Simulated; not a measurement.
Input (CAM-B3LYP/def2-TZVPD):

Input:
```yaml
crystal:
  periodic: [false, false, false]
  atoms:
    - {symbol: Rb, position_ang: [0.00000000, 0.00000000, 0.00000000]}
basis:
  gaussian:
    orbitals: def2-TZVPD
hamiltonian:
  xc: {name: CAM-B3LYP}
total_charge: -1
scf: {lower_state_search: full}
```

End of the output:

```
integrals: 0.01 GiB planned
218 factors; their error is unknown
integrals: 0.04 GiB planned
110 factors; integrals over basis functions are off by at most 4.8e-5 eV
mean field: 0.08 GiB planned
mean field evaluation 1: about -655.0703 eV, gradient 4.3e-1 eV
mean field evaluation 2: about -655.0703 eV, gradient 4.4e-1 eV
mean field evaluation 4: about -655.1042 eV, gradient 1.5e-1 eV
mean field evaluation 8: about -655.1043 eV, gradient 1.5e-4 eV
mean field evaluation 16: about -654.8896 eV, gradient 2.9e0 eV
mean field evaluation 32: about -655.1041 eV, gradient 1.7e-1 eV
mean field -655.10427711 eV, -24.0746381383 hartree, gradient 1.1e-5 eV, S^2 0.000000; 3 other end points of the search recorded, 0 dependent functions left out
reference -655.10433759 eV, -24.0746403608 hartree; 5, 5 occupied and 28, 28 virtual orbitals, 218 factors
Total energy: -655.10433759 eV, -24.0746403608 hartree
```
